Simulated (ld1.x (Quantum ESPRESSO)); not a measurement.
## Building the PAW potential for V (LDA (PZ), fully relativistic).

vanadium (V), PAW, made with ld1.x (Quantum ESPRESSO) 7.5 (LDA (PZ), fully relativistic). Core [Ar], reference 3d3 4s1.5 4p0.5. Waves: 4s (bound): rcut 1.90, rcutus 2.10 bohr; 4s channel at 1.95 Ry: rcut 1.90, rcutus 2.10 bohr; 4p (bound): rcut 2.45, rcutus 3.20 bohr; 4p channel at 1.25 Ry: rcut 2.45, rcutus 3.20 bohr; 3d (bound): rcut 2.10, rcutus 2.70 bohr; 3d channel at 0.2 Ry: rcut 2.10, rcutus 2.70 bohr. Local part: all-electron potential smoothed inside 2.50 bohr (lloc = -1). Core correction: Bessel-smoothed model core inside 1.30 bohr. Augmentation charge: PSQ, inside the norm-conserving radii.

Open shells are filled in proportion to 2j + 1 (rel_dist='average').

All-electron outer shells of the reference configuration (LDA (PZ), scalar-relativistic, ld1.x):

```json
{"shell": "3s", "level (eV)": "-70.56", "outermost node (bohr)": "0.38", "outermost maximum (bohr)": "0.82"}
{"shell": "3p", "level (eV)": "-44.69", "outermost node (bohr)": "0.35", "outermost maximum (bohr)": "0.84"}
{"shell": "3d", "level (eV)": "-6.07", "outermost node (bohr)": "–", "outermost maximum (bohr)": "0.88"}
{"shell": "4s", "level (eV)": "-5.30", "outermost node (bohr)": "1.17", "outermost maximum (bohr)": "2.69"}
{"shell": "4p", "level (eV)": "-1.89", "outermost node (bohr)": "1.30", "outermost maximum (bohr)": "3.59"}
```

(1) Does this generation succeed?

Results:

(1) No. ld1.x (Quantum ESPRESSO) 7.5 stopped with "run_pseudo: Errors in PS-KS equation": the pseudo-atom solver did not find the valence states with the expected number of nodes, which is the usual sign of a ghost state. Before that it printed "Warning: n=1, l=0 expected 0 nodes, found 1".

Timing: the run behind this lasted 1 s of wall time on one thread (processor not recorded).
